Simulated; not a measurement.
Intended: BiI2, doublet, geometry from GFN2-xTB (such geometries of metal compounds can be far from the true shape) (the spin is typed, not shown lowest) (core potentials on Bi, I), B3LYP/def2-SVP run with an electronic-structure code.

Here is a job for the program.
Input:
```yaml
crystal:
  periodic: [false, false, false]
  atoms:
    - {symbol: Bi, position_ang: [0.89619474, 0.44438201, 0.28746279]}
    - {symbol: I, position_ang: [-1.04089611, 1.21333620, -1.58129724]}
    - {symbol: I, position_ang: [-0.36257867, -1.90925520, 1.13111966]}
basis:
  gaussian:
    orbitals: def2-SVP
hamiltonian:
  xc: b3lyp
magnetization: {spin_polarized: true, initial_magnetization: 1}
kpoints:
  mp_grid: {grid: [1, 1, 1]}
```

Output, abridged:

```
Error: invalid value for `basis.gaussian`: such a run doesn't read kpoints; remove what it names
```

Task: Read the mistake off the error message and show the change to the input.

Result: A plane-wave key was typed in a Gaussian-basis run. The program stops before any SCF cycle: `Error: invalid value for 'basis.gaussian': such a run doesn't read kpoints; remove what it names`. Mend: drop it.
```diff
 magnetization: {spin_polarized: true, initial_magnetization: 1}
-kpoints:
-  mp_grid: {grid: [1, 1, 1]}
```
The mended run converges to -810.37944 Eh.
